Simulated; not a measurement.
Input:

Input:
```yaml
crystal:
  periodic: [false, false, false]
  atoms:
    - {symbol: Cu, position_ang: [-0.00000000, -0.00000000, -0.82799153]}
    - {symbol: C, position_ang: [0.00000000, 0.00000000, 1.07847032]}
    - {symbol: O, position_ang: [0.00000000, 0.00000000, 2.19261656]}
basis:
  gaussian:
    orbitals: def2-TZVPD
hamiltonian:
  xc: {name: HSE06}
total_charge: 1
output: {forces: true}
```

Question: Predict the final energy.

Answer: -1753.24259 Eh (HSE06/def2-TZVPD). The basis has 125 functions.
